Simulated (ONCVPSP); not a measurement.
# How hard is this Pa (Z = 91) ONCV potential?

```
Element                 : Pa
Generator               : ONCVPSP 4.0.1
Type                    : optimised norm-conserving Vanderbilt (ONCV)
Functional              : PBE
Relativity              : scalar-relativistic
Frozen core             : [Xe] 4f14
Valence charge          : 23
Reference configuration : 5d10 5f2 6s2 6p6 6d1 7s1.75 7p0.25
Partial waves           : 6s+7s: rc 2.20 bohr, ncon 4, nbas 7, qcut 4.8 1/bohr, 2 projectors; 6p+7p: rc 3.10 bohr, ncon 4, nbas 7, qcut 5.7 1/bohr, 2 projectors; 5d+6d: rc 1.40 bohr, ncon 5, nbas 10, qcut 10.2 1/bohr, 2 projectors; 5f: rc 1.20 bohr, ncon 4, nbas 8, qcut 9.4 1/bohr, 1 projector
Local potential         : polynomial inside 0.90 bohr (lpopt 5, dvloc0 1 Ha)
Core correction         : Teter function fitted to the true core (icmod 2), fcfact 0.6
```

Problem. For each optimised wave give the share of its norm inside rc, the residual kinetic energy above qcut (Ha) and the cutoffs (Ha) for errors of 10, 1, 0.1 and 0.01 mHa per electron.

Solution.

```json
{"wave": "6s", "norm inside rc": "0.917", "residual KE": "1.1e-04", "10 mHa": "7.5", "1 mHa": "9.7", "0.1 mHa": "12.2", "0.01 mHa": "25.7"}
{"wave": "7s", "norm inside rc": "0.057", "residual KE": "8.0e-05", "10 mHa": "6.3", "1 mHa": "9.1", "0.1 mHa": "11.5", "0.01 mHa": "24.6"}
{"wave": "6p", "norm inside rc": "0.959", "residual KE": "1.0e-08", "10 mHa": "3.4", "1 mHa": "6.5", "0.1 mHa": "9.9", "0.01 mHa": "11.9"}
{"wave": "7p", "norm inside rc": "0.050", "residual KE": "1.8e-09", "10 mHa": "2.3", "1 mHa": "3.7", "0.1 mHa": "8.2", "0.01 mHa": "10.8"}
{"wave": "5d", "norm inside rc": "0.929", "residual KE": "6.0e-06", "10 mHa": "33.9", "1 mHa": "41.0", "0.1 mHa": "46.2", "0.01 mHa": "51.6"}
{"wave": "6d", "norm inside rc": "0.036", "residual KE": "1.1e-06", "10 mHa": "26.5", "1 mHa": "35.1", "0.1 mHa": "42.1", "0.01 mHa": "47.4"}
{"wave": "5f", "norm inside rc": "0.364", "residual KE": "2.8e-03", "10 mHa": "38.7", "1 mHa": "68.2", "0.1 mHa": "174.2", "0.01 mHa": "200.1"}
```

The occupied waves need 68 Ha and 174 Ha for 1 and 0.1 mHa. Note: ghosts flagged at negative energy: s at -518.5 eV, p at -242.7 eV; GHOST(+) flagged for s at 84.4 eV. A true bound ghost makes a file unfit for plane-wave use.

The ONCVPSP run behind this took 14 s (wall time) on one thread (processor not recorded).
